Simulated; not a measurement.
Reactions of C₂H₆O₂Si (`O[SiH]1CCO1`).

Isolated molecules relaxed with PBE0-D4/def2-TZVP; ΔE leaves out vibrations. CCSD(T)/CBS adds triple-zeta CCSD(T) − MP2 to the extrapolated MP2 energy (def2 sets, frozen cores). This one scheme is used for every species. Functionals use def2-TZVPP. def2 core potentials past Kr. For Br, Ge, In outer-core shells are correlated without core-valence functions, which leaves a few kJ/mol of doubt a bond. Scalar relativity is left out up to krypton. One conformer a species, not always the lowest.

| reaction | MP2/CBS(def2) (kcal/mol) | PBE0-D4 (kcal/mol) | CCSD/CBS(def2) (kcal/mol) | HF/CBS(def2) (kcal/mol) | CCSD(T)/CBS(def2) (kcal/mol) |
| --- | --- | --- | --- | --- | --- |
| `O[SiH]1CCO1` + H₂ → `C1C[SiH2]O1` + H₂O | 25.4 | 23.1 | 23.3 | 22.3 | 24.0 |
| `O[SiH]1CCO1` + `[OH][In]([OH])[Br]` → `Br[SiH]1CCO1` + `[OH][In]([OH])[OH]` | 27.0 | 28.3 | 28.7 | 34.6 | 27.7 |
| `O[SiH]1CCO1` + `S=CB(S)Cl` → `S[SiH]1CCO1` + `OB(Cl)C=S` | -4.3 | -6.8 | -5.5 | -6.6 | -5.4 |
| `O[SiH]1CCO1` + H₂S → `S[SiH]1CCO1` + H₂O | 10.0 | 9.3 | 11.5 | 15.7 | 10.8 |
| `O[SiH]1CCO1` + `C=COB(C)S` → `O[Si]1(S)CCO1` + `C=COBC` | 1.2 | 1.8 | 1.4 | 2.1 | 1.4 |
| `O[SiH]1CCO1` → `[SiH3]OC1CO1` | 64.9 | 59.9 | 62.8 | 58.9 | 62.5 |
| `O[SiH]1CCO1` + HBr → `Br[SiH]1CCO1` + H₂O | 0.1 | 0.8 | 1.8 | 4.7 | 1.4 |
| `O[SiH]1CCO1` + HCl → `Cl[SiH]1CCO1` + H₂O | -0.2 | -0.1 | 1.1 | 3.0 | 0.8 |
| `O[SiH]1CCO1` + `C[CH2][Ge][Cl]` → `Cl[SiH]1CCO1` + `C[CH2][Ge][OH]` | 11.0 | 11.3 | 11.9 | 14.7 | 11.3 |
| `O[SiH]1CCO1` → `O=COC[SiH3]` | 64.0 | 56.5 | 61.0 | 54.9 | 59.9 |

Largest T1 diagnostic: 0.017, for `[OH][In]([OH])[OH]`.

Wall times of runs on species here (2 to 13 atoms): PBE0-D4/def2-TZVPP single point (21 runs), 0.05 to 4.5 s each on 2 to 4 threads, plus one NVIDIA H100 GPU for one of the runs; PBE0-D4/def2-TZVP vibrational analysis (11 runs), 0.15 s to 4.6 min each on 2 to 4 threads. They ran on various AMD EPYC, Arm Neoverse and Intel Xeon processors (where recorded). Some hosts and some GPUs were shared, so the times are rough. The program was a development build.
